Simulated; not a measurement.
The aim was a calculation of C4H16Ga2N2, singlet, at a GFN2-xTB geometry (such geometries of metal compounds can be far from the true shape) with SVWN5/STO-3G.

Input for the program:
Input:
```yaml
crystal:
  periodic: [false, false, false]
  atoms:
    - {symbol: Ga, position_ang: [2.80818529, -0.05424391, 0.00524732]}
    - {symbol: Ga, position_ang: [-2.80818614, 0.05424368, -0.00476882]}
    - {symbol: N, position_ang: [0.05168819, 2.67714267, 0.01364834]}
    - {symbol: H, position_ang: [0.07704221, 3.84846635, -1.51623283]}
    - {symbol: H, position_ang: [0.07120543, 3.83008625, 1.55755120]}
    - {symbol: C, position_ang: [4.34029445, -0.08555446, 3.50977852]}
    - {symbol: H, position_ang: [5.49377148, -1.76934033, 3.83453295]}
    - {symbol: H, position_ang: [2.85042744, -0.05747974, 4.94390939]}
    - {symbol: H, position_ang: [5.55792681, 1.55211334, 3.83616044]}
    - {symbol: C, position_ang: [4.32007062, -0.08172519, -3.50792298]}
    - {symbol: H, position_ang: [5.47123909, -1.76520385, -3.84200430]}
    - {symbol: H, position_ang: [5.53539674, 1.55637018, -3.84037675]}
    - {symbol: H, position_ang: [2.82102657, -0.05207244, -4.93256254]}
    - {symbol: N, position_ang: [-0.05173241, -2.67715391, 0.01102478]}
    - {symbol: H, position_ang: [-0.07160072, -3.84708371, -1.52000361]}
    - {symbol: H, position_ang: [-0.07678152, -3.83150309, 1.55379707]}
    - {symbol: C, position_ang: [-4.35284695, 0.08236498, 3.49427532]}
    - {symbol: H, position_ang: [-5.57163870, -1.55559741, 3.81479909]}
    - {symbol: H, position_ang: [-5.50748337, 1.76585626, 3.81642657]}
    - {symbol: H, position_ang: [-2.86812990, 0.05298170, 4.93371103]}
    - {symbol: C, position_ang: [-4.30746939, 0.08492705, -3.52330919]}
    - {symbol: H, position_ang: [-5.52159341, -1.55286287, -3.86160874]}
    - {symbol: H, position_ang: [-2.80332852, 0.05656935, -4.94259291]}
    - {symbol: H, position_ang: [-5.45743575, 1.76871116, -3.85998119]}
basis:
  gaussian:
    orbitals: STO-3G
hamiltonian:
  xc: {name: SVWN5}
```

The log (banner, timings and long lists left out):

```
Functional definition: SVWN5
914 factors; integrals over basis functions are off by at most 3.6e-5 eV
mean field evaluation 1: about -107270.7021 eV, gradient 4.4e2 eV
mean field evaluation 2: about -109784.7270 eV, gradient 6.3e1 eV
mean field evaluation 4: about -106976.4295 eV, gradient 3.9e2 eV
mean field evaluation 8: about -109832.5715 eV, gradient 1.8e2 eV
mean field evaluation 16: about -110473.4210 eV, gradient 9.9e0 eV
mean field evaluation 32: about -110480.5229 eV, gradient 1.3e0 eV
mean field evaluation 64: about -110480.4399 eV, gradient 2.5e-5 eV
mean field evaluation 96: about -110477.5295 eV, gradient 1.5e0 eV
mean field evaluation 128: about -110478.5216 eV, gradient 1.7e1 eV
mean field evaluation 160: about -110480.1236 eV, gradient 1.0e-2 eV
mean field evaluation 192: about -110480.1267 eV, gradient 6.3e-5 eV
mean field evaluation 224: about -110479.2048 eV, gradient 1.2e-2 eV
mean field evaluation 256: about -110480.1756 eV, gradient 3.9e-1 eV
mean field evaluation 288: about -110480.2664 eV, gradient 4.9e-5 eV
mean field evaluation 320: about -110480.4306 eV, gradient 2.7e-1 eV
mean field evaluation 352: about -110480.2689 eV, gradient 7.0e-1 eV
mean field evaluation 384: about -110480.4217 eV, gradient 1.8e0 eV
mean field evaluation 416: about -110480.0843 eV, gradient 3.6e0 eV
mean field evaluation 448: about -110480.4283 eV, gradient 7.9e-2 eV
mean field evaluation 480: about -110480.4407 eV, gradient 1.2e-3 eV
mean field evaluation 512: about -110480.4306 eV, gradient 5.6e-2 eV
mean field evaluation 544: about -110480.4401 eV, gradient 1.0e-2 eV
mean field evaluation 576: about -110480.4342 eV, gradient 1.0e0 eV
mean field evaluation 608: about -110480.4404 eV, gradient 1.0e-5 eV
mean field evaluation 640: about -110480.4341 eV, gradient 7.8e-1 eV
mean field evaluation 672: about -110480.4275 eV, gradient 2.3e-1 eV
mean field evaluation 704: about -110467.6120 eV, gradient 4.6e1 eV
mean field evaluation 736: about -110480.4366 eV, gradient 9.4e-1 eV
mean field evaluation 768: about -110480.4398 eV, gradient 1.0e-1 eV
mean field evaluation 800: about -110480.4405 eV, gradient 8.8e-3 eV
mean field evaluation 832: about -110480.1952 eV, gradient 4.0e-1 eV
mean field evaluation 864: about -110480.4358 eV, gradient 1.1e-1 eV
mean field evaluation 896: about -110480.1874 eV, gradient 2.6e-1 eV
mean field evaluation 928: about -110480.4382 eV, gradient 1.7e-1 eV
mean field -110480.44066429 eV, -4060.0813080803 hartree, gradient 2.1e-6 eV, S^2 0.000000; 18 other end points of the search recorded, 0 dependent functions left out
reference -110480.44073223 eV, -4060.0813105770 hartree; 58, 58 occupied and 24, 24 virtual orbitals, 914 factors
Total energy: -110480.44073223 eV, -4060.0813105770 hartree
```

Question: Diagnose this run.

Answer: Coordinates in bohr were typed under position_ang. The run ends without an error, but with the wrong result: -4060.08131 Eh against -4063.95324 Eh for the correct input (3.87 Eh). Mend: convert them to ångström.
Input:
```diff
   atoms:
-    - {symbol: Ga, position_ang: [2.80818529, -0.05424391, 0.00524732]}
-    - {symbol: Ga, position_ang: [-2.80818614, 0.05424368, -0.00476882]}
-    - {symbol: N, position_ang: [0.05168819, 2.67714267, 0.01364834]}
-    - {symbol: H, position_ang: [0.07704221, 3.84846635, -1.51623283]}
-    - {symbol: H, position_ang: [0.07120543, 3.83008625, 1.55755120]}
-    - {symbol: C, position_ang: [4.34029445, -0.08555446, 3.50977852]}
-    - {symbol: H, position_ang: [5.49377148, -1.76934033, 3.83453295]}
-    - {symbol: H, position_ang: [2.85042744, -0.05747974, 4.94390939]}
-    - {symbol: H, position_ang: [5.55792681, 1.55211334, 3.83616044]}
-    - {symbol: C, position_ang: [4.32007062, -0.08172519, -3.50792298]}
-    - {symbol: H, position_ang: [5.47123909, -1.76520385, -3.84200430]}
-    - {symbol: H, position_ang: [5.53539674, 1.55637018, -3.84037675]}
-    - {symbol: H, position_ang: [2.82102657, -0.05207244, -4.93256254]}
-    - {symbol: N, position_ang: [-0.05173241, -2.67715391, 0.01102478]}
-    - {symbol: H, position_ang: [-0.07160072, -3.84708371, -1.52000361]}
-    - {symbol: H, position_ang: [-0.07678152, -3.83150309, 1.55379707]}
-    - {symbol: C, position_ang: [-4.35284695, 0.08236498, 3.49427532]}
-    - {symbol: H, position_ang: [-5.57163870, -1.55559741, 3.81479909]}
-    - {symbol: H, position_ang: [-5.50748337, 1.76585626, 3.81642657]}
-    - {symbol: H, position_ang: [-2.86812990, 0.05298170, 4.93371103]}
-    - {symbol: C, position_ang: [-4.30746939, 0.08492705, -3.52330919]}
-    - {symbol: H, position_ang: [-5.52159341, -1.55286287, -3.86160874]}
-    - {symbol: H, position_ang: [-2.80332852, 0.05656935, -4.94259291]}
-    - {symbol: H, position_ang: [-5.45743575, 1.76871116, -3.85998119]}
+    - {symbol: Ga, position_ang: [1.48602766, -0.02870464, 0.00277676]}
+    - {symbol: Ga, position_ang: [-1.48602811, 0.02870452, -0.00252355]}
+    - {symbol: N, position_ang: [0.02735221, 1.41668289, 0.00722239]}
+    - {symbol: H, position_ang: [0.04076898, 2.03652069, -0.80235586]}
+    - {symbol: H, position_ang: [0.03768029, 2.02679436, 0.82422060]}
+    - {symbol: C, position_ang: [2.29678491, -0.04527347, 1.85729481]}
+    - {symbol: H, position_ang: [2.90717867, -0.93629458, 2.02914745]}
+    - {symbol: H, position_ang: [1.50838124, -0.03041697, 2.61620418]}
+    - {symbol: H, position_ang: [2.94112821, 0.82134301, 2.03000868]}
+    - {symbol: C, position_ang: [2.28608292, -0.04324711, -1.85631290]}
+    - {symbol: H, position_ang: [2.89525504, -0.93410565, -2.03310112]}
+    - {symbol: H, position_ang: [2.92920581, 0.82359563, -2.03223986]}
+    - {symbol: H, position_ang: [1.49282297, -0.02755555, -2.61019969]}
+    - {symbol: N, position_ang: [-0.02737561, -1.41668884, 0.00583406]}
+    - {symbol: H, position_ang: [-0.03788947, -2.03578903, -0.80435127]}
+    - {symbol: H, position_ang: [-0.04063103, -2.02754412, 0.82223400]}
+    - {symbol: C, position_ang: [-2.30342741, 0.04358567, 1.84909087]}
+    - {symbol: H, position_ang: [-2.94838423, -0.82318670, 2.01870474]}
+    - {symbol: H, position_ang: [-2.91443469, 0.93445089, 2.01956597]}
+    - {symbol: H, position_ang: [-1.51774898, 0.02803671, 2.61080744]}
+    - {symbol: C, position_ang: [-2.27941464, 0.04494146, -1.86445493]}
+    - {symbol: H, position_ang: [-2.92190140, -0.82173964, -2.04347534]}
+    - {symbol: H, position_ang: [-1.48345757, 0.02993521, -2.61550753]}
+    - {symbol: H, position_ang: [-2.88795063, 0.93596164, -2.04261408]}
 basis:
```
